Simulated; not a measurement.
Re I, 75 electrons, occupied as [Xe] 4f14 5d5 6s2. All-electron calculation, Dirac Kohn-Sham, LDA (Slater exchange, Perdew-Wang correlation), spin-unpolarised, spherical densities, point nucleus; open shells fill j = l - 1/2 first. Program: a radial shooting solver on a logarithmic mesh with Libxc functionals.

Spin-orbit splittings of the eigenvalues, e(l+1/2) - e(l-1/2), with zeta = 2 splitting/(2l+1) and mean radii in bohr:

| shell | occ. | splitting (eV) | zeta (eV) | <r> j=l-1/2 | <r> j=l+1/2 |
|---|---|---|---|---|---|
| 2p | 6 | 1438 | 958.9 | 0.06248 | 0.07056 |
| 3p | 6 | 312.3 | 208.2 | 0.1871 | 0.2020 |
| 3d | 10 | 67.83 | 27.13 | 0.1766 | 0.1811 |
| 4p | 6 | 73.10 | 48.73 | 0.4451 | 0.4788 |
| 4d | 10 | 13.50 | 5.402 | 0.4936 | 0.5051 |
| 4f | 14 | 2.515 | 0.7186 | 0.5763 | 0.5852 |
| 5p | 6 | 11.07 | 7.381 | 1.137 | 1.242 |
| 5d | 5 | 0.8756 | 0.3502 | 1.894 | 1.988 |

The run behind this took 0.25 s of wall time on one thread (processor not recorded).
